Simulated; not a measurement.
Reactions of `C[CH2][GeH2][Cl]`.

Gas-phase electronic energies from the program, PBE0-D4/def2-TZVP geometries. CBS: MP2 limit from def2 TZ/QZ plus the TZ coupled-cluster correction, frozen cores. This one scheme is used for every species. Functionals use def2-TZVPP. For Ge outer-core shells are correlated without core-valence functions, which leaves a few kJ/mol of doubt a bond. Scalar relativity is left out up to krypton. One conformer a species, not always the lowest.

```csv
reaction,CCSD(T)/CBS(def2) (eV)
`C[CH2][GeH2][Cl]` + `N=CS` → `S/C=[N]/[GeH2][Cl]` + `CC`,?
`C[CH2][GeH2][Cl]` + H–F → `[F][GeH2][Cl]` + `CC`,?
`C[CH2][GeH2][Cl]` + H₂S → `[SH][GeH2][Cl]` + `CC`,?
`C[CH2][GeH2][Cl]` + `CN([SiH3])[SiH2]Cl` → `C[N]([SiH2]Cl)[GeH2][Cl]` + `CC[SiH3]`,0.32
`C[CH2][GeH2][Cl]` + `O[SiH2]F` → `F[SiH2][O][GeH2][Cl]` + `CC`,-0.56
`C[CH2][GeH2][Cl]` + `CB[SiH3]` → `C[BH][GeH2][Cl]` + `CC[SiH3]`,-0.19
`C[CH2][GeH2][Cl]` + `CCC(C)C(=O)O` → `CCOC(=O)C(C)CC` + `[Cl][GeH3]`,0.68
`C[CH2][GeH2][Cl]` + H–F → `F[CH2][GeH2][Cl]` + CH₄,0.74
`C[CH2][GeH2][Cl]` + `[NH2][Ge][Cl]` → `[Cl][GeH2][Cl]` + `C[CH2][Ge][NH2]`,0.77
`C[CH2][GeH2][Cl]` + `O[SiH3]` → `CCO[SiH3]` + `[Cl][GeH3]`,0.80
```

Question: Fill in the missing values. (An estimate is asked.)

Answer: Computed: `C[CH2][GeH2][Cl]` + `N=CS` → `S/C=[N]/[GeH2][Cl]` + `CC`: -0.20 eV; `C[CH2][GeH2][Cl]` + H–F → `[F][GeH2][Cl]` + `CC`: -0.63 eV; `C[CH2][GeH2][Cl]` + H₂S → `[SH][GeH2][Cl]` + `CC`: -0.56 eV.

Largest T1 diagnostic: 0.014, for `N=CS`.

Wall times of runs on species here (2 to 23 atoms): PBE0-D4/def2-TZVPP single point (25 runs), 0.15 to 9 s each on 2 to 5 threads, plus one NVIDIA H100 GPU for 3 of the runs; PBE0-D4/def2-TZVP vibrational analysis (19 runs), 1.2 s to 2.7 min each on 2 to 4 threads. They ran on various AMD EPYC, Arm Neoverse and Intel Xeon processors (where recorded). Some hosts and some GPUs were shared with other jobs. The program was a development build.
